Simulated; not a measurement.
Problem. Coulomb parameter of the 5f shell of the berkelium ion Bk2+ in the model configuration [Rn] 5f8 7p1, as a second difference U = [E(n + 0.5) + E(n - 0.5) - 2 E(n)] / (0.5)^2 with all orbitals relaxed. "Bare": the charge of the atom changes with n. "Screened": the 7p shell takes up the change at fixed total charge, which measures U(5f,5f) + U(7p,7p) - 2 U(5f,7p). Method: scalar-relativistic Kohn-Sham, r2SCAN, spin-unpolarised, spherical densities, finite nucleus; meta-GGA in the generalised Kohn-Sham scheme; Fermi nuclear charge, rms radius 5.82 fm (estimated from 0.836 A^(1/3) + 0.57 fm); computed with a radial shooting solver on a logarithmic mesh with Libxc functionals. Estimate both.

Solution. U(bare) = 14.072 eV, U(screened by 7p) = 5.528 eV, against the Slater integral F0(5f,5f) = 21.351 eV with frozen orbitals.

Run times: 5 timed runs behind this needed 0.16 to 0.18 s of wall time each (median 0.17 s), on one thread (processor not recorded).
